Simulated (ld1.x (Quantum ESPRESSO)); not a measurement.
## Building the PAW potential for mercury (Hg) (BLYP, non-relativistic).

* Element: mercury (Hg)
* Generator: ld1.x (Quantum ESPRESSO) 7.5
* Type: PAW
* Functional: BLYP
* Relativity: non-relativistic
* Frozen core: [Kr] 4d10 4f14 5s2
* Valence charge: 18
* Reference configuration: 5p6 5d10 6s1.75 6p0.25
* Partial waves: 6s (bound): rcut 1.70, rcutus 1.85 bohr; 6s channel at 4.35 Ry: rcut 1.70, rcutus 1.85 bohr; 5p (bound): rcut 1.50, rcutus 1.70 bohr; 6p (bound): rcut 1.50, rcutus 1.70 bohr; 5d (bound): rcut 1.15, rcutus 1.40 bohr; 5d channel at 2 Ry: rcut 1.15, rcutus 1.40 bohr
* Local potential: all-electron potential smoothed inside 1.75 bohr (lloc = -2)
* Core correction: a·sin(br)/r model core, default radius (ld1.x builds one for every PAW set, though the input has nlcc=.false.)
* Augmentation charge: PSQ, radius 1.30 bohr

All-electron outer shells of the reference configuration (BLYP, non-relativistic, ld1.x):

```
shell  level (eV)  outermost node (bohr)  outermost maximum (bohr)
   4f     -111.68                      –                      0.36
   5s      -93.27                   0.52                      0.91
   5p      -61.64                   0.53                      0.97
   5d      -12.38                   0.55                      1.15
   6s       -5.57                   1.20                      2.50
   6p       -1.53                   1.33                      3.42
```

Question: Is a potential produced?

Answer: No. ld1.x (Quantum ESPRESSO) 7.5 stopped with "new_paw_hamiltonian: negative rho": the spherical valence density built from the smooth waves and the augmentation charge turned negative at some radius.

Time and hardware: the calculation behind this lasted 0.19 s of wall time on one thread (processor not recorded).
